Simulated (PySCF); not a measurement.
Isomers of C6H8O2S, one GFN2-xTB conformer each. Single-point energies are computed at PBE0/pcSseg-1 (PySCF, gas phase, no added dispersion term), electronic only.

Question: Rank them by PBE0/pcSseg-1 energy, lowest first (kJ/mol).
A. `[CH3:1][C@@:2]1([C:3](=[O:4])[OH:5])[CH2:6][CH2:7][C:8]1=[S:9]` with C1–C2–C3–O4 142°, C2–C3–O5–H -177°
B. `[CH3:1][CH2:2][C:3]1=[CH:4][S:5](=[O:6])(=[O:7])[CH:8]=[CH:9]1` with C1–C2–C3–C4 107°
C. `[CH3:1][C@@:2]1([O:3][CH:4]=[O:5])[CH2:6][CH2:7][C:8]1=[S:9]` with C1–C2–O3–C4 71°, C2–O3–C4–O5 1°
D. `[CH3:1][S@@:2](=[O:3])[C@H:4]1[CH2:5][CH:6]=[CH:7][C:8]1=[O:9]` with C1–S2–C4–C5 -174°, S2–C4–C5–C6 104°, C4–C5–C6–C7 8°, C6–C7–C8–O9 174°, S2–C4–C8–C7 -102°
E. `[CH:1]#[C:2][C@H:3]1[CH2:4][CH2:5][S:6](=[O:7])(=[O:8])[CH2:9]1` with C2–C3–C4–C5 67°, C3–C4–C5–S6 42°, C4–C5–S6–O7 -135°, C5–S6–C9–C3 -9°

Answer: A (0.0), C (59.1), D (144.0), B (267.6), E (323.8).

As drawn, the lowest has a four-membered ring, a C=O bond and an O–H bond, which the highest lacks; the highest has a C≡C bond and an S=O bond, which the lowest lacks. GFN2-xTB itself gives, in the same order: 0.0, 38.3, 71.8, 141.1, 157.6. Both levels put the same isomer lowest; measured from each level's own lowest isomer, the values differ by up to 166.2 kJ/mol (C#C[C@H]1CCS(=O)(=O)C1: 157.6 against 323.8).

Which frontier levels, dipoles and rotational constants go with these structures?

```
                  SMILES  HOMO (eV, PBE0/pcSseg-1)  LUMO (eV)  dipole (D)       A, B, C (MHz)
   C[C@@]1(C(=O)O)CCC1=S                     -6.54      -2.29        1.80    1784, 1261, 1059
     C[C@@]1(OC=O)CCC1=S                     -6.66      -2.46        1.34  2546, 966.2, 863.1
C[S@@](=O)[C@H]1CC=CC1=O                     -6.68      -1.76        3.41    2155, 1366, 1059
     CCC1=CS(=O)(=O)C=C1                     -7.56      -2.27        5.68  3363, 882.0, 857.1
  C#C[C@H]1CCS(=O)(=O)C1                     -8.03       0.24        5.00    2554, 1199, 1070
```

As an exercise, what shares would exp(−E/RT) give at 2000 K from these electronic energies alone (no entropy, no degeneracies)?

RT = 16.629 kJ/mol: C[C@@]1(C(=O)O)CCC1=S 97.2 %, C[C@@]1(OC=O)CCC1=S 2.8 %, C[S@@](=O)[C@H]1CC=CC1=O under 0.1 %, CCC1=CS(=O)(=O)C=C1 under 0.1 %, C#C[C@H]1CCS(=O)(=O)C1 under 0.1 %.

Run times: 5 timed runs behind this (PBE0/pcSseg-1 NMR shielding; inputs of 17 atoms) needed 26 to 67 s of wall time each (median 40 s), on one thread of Arm Neoverse V1 (where recorded). Some hosts were shared with other jobs.
